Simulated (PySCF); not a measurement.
SCF from a fresh guess for singlet ThH4, at the PBE0 minimum. PySCF input:

```python
from pyscf import gto, scf, dft
mol = gto.M(atom='''
Th     0.000000     0.000000    -0.000000
H      1.190080     1.190080     1.190080
H      1.190080    -1.190080    -1.190080
H     -1.190080    -1.190080     1.190080
H     -1.190080     1.190080    -1.190080''',
    basis={'Th': 'Stuttgart RSC 1997', 'H': 'def2-TZVP'},
    ecp={'Th': 'Stuttgart RSC 1997'},
    charge=0, spin=0)
mf = dft.RKS(mol, xc='PBE0')
mf.grids.atom_grid = (50, 194)
mf.grids.prune = None
aux = {'Th': 'AutoAux', 'H': 'def2-universal-JKFIT'}  # AutoAux: made from the orbital basis by basis_set_exchange (get_aux=1)
mf = mf.density_fit(auxbasis=aux)
mf.conv_tol = 1e-08
mf.diis_space = 10
mf.max_cycle = 60
mf.verbose = 4
# dm0: spherical densities of the free atoms in this basis, scaled to the electron count
mf.diis, mf.max_cycle = scf.ADIIS(), 15
mf.kernel(dm0)
mf.diis, mf.max_cycle = True, 60
mf.kernel(mf.make_rdm1())
```

Excerpt of the output (cycles and frontier levels):

```
init E= -409.446624566772
  HOMO = -0.316488069636477  LUMO = -0.123949461937854  gap/eV = 5.23924
cycle= 1 E= -409.90224815871  delta_E= -0.456  |g|= 0.201  |ddm|= 5.11
  HOMO = -0.271711896418127  LUMO = -0.0670609116069342  gap/eV = 5.56884
cycle= 2 E= -409.915402844537  delta_E= -0.0132  |g|= 0.0902  |ddm|= 0.756
  HOMO = -0.279599014832636  LUMO = -0.0520869532641727  gap/eV = 6.19092
cycle= 3 E= -409.915870042208  delta_E= -0.000467  |g|= 0.0992  |ddm|= 0.549
  HOMO = -0.284870510462868  LUMO = -0.0651369438448235  gap/eV = 5.97925
cycle= 4 E= -409.918566849654  delta_E= -0.0027  |g|= 0.0195  |ddm|= 0.36
  HOMO = -0.281386404909518  LUMO = -0.0611132719534272  gap/eV = 5.99394
cycle= 5 E= -409.918563358241  delta_E= 3.49e-06  |g|= 0.0179  |ddm|= 0.259
  HOMO = -0.282545015896109  LUMO = -0.0629163114829651  gap/eV = 5.97640
cycle= 6 E= -409.918620252625  delta_E= -5.69e-05  |g|= 0.000726  |ddm|= 0.101
  HOMO = -0.282631311427887  LUMO = -0.0628616939118403  gap/eV = 5.98024
cycle= 7 E= -409.91862034781  delta_E= -9.52e-08  |g|= 0.000324  |ddm|= 0.0153
  HOMO = -0.282653218706715  LUMO = -0.0629535830790491  gap/eV = 5.97833
cycle= 8 E= -409.91862035096  delta_E= -3.15e-09  |g|= 0.000362  |ddm|= 0.00379
  HOMO = -0.282626846599417  LUMO = -0.0628996844389662  gap/eV = 5.97908
cycle= 9 E= -409.918620390076  delta_E= -3.91e-08  |g|= 7.02e-05  |ddm|= 0.00105
  HOMO = -0.282633861910952  LUMO = -0.0629078000551718  gap/eV = 5.97905
cycle= 10 E= -409.918620390117  delta_E= -4.1e-11  |g|= 5.73e-05  |ddm|= 0.00118
  HOMO = -0.2826275726265  LUMO = -0.0628978702504279  gap/eV = 5.97915
Extra cycle  E= -409.918620390013  delta_E= 1.04e-10  |g|= 5.6e-05  |ddm|= 0.000734
converged SCF energy = -409.918620390013
init E= -409.918620390013
  HOMO = -0.282634256192819  LUMO = -0.0629094208636556  gap/eV = 5.97902
cycle= 1 E= -409.91862038988  delta_E= 1.34e-10  |g|= 5.98e-05  |ddm|= 0.000619
  HOMO = -0.282626800931526  LUMO = -0.0628962624888919  gap/eV = 5.97917
Extra cycle  E= -409.918620389705  delta_E= 1.75e-10  |g|= 6.56e-05  |ddm|= 0.000608
converged SCF energy = -409.918620389705
```

No lower solution of this spin was found by a stability analysis within the restricted form, which does not test spin polarisation.

Stability towards spin polarisation was not tested. Spin–orbit coupling, left out here, can matter for elements this heavy.

The search for the lowest solution, with the stability check, took 5.4 s on 4 threads of a shared Arm Neoverse V1 host, with 111 basis functions; the process peaked at 0.53 GiB.
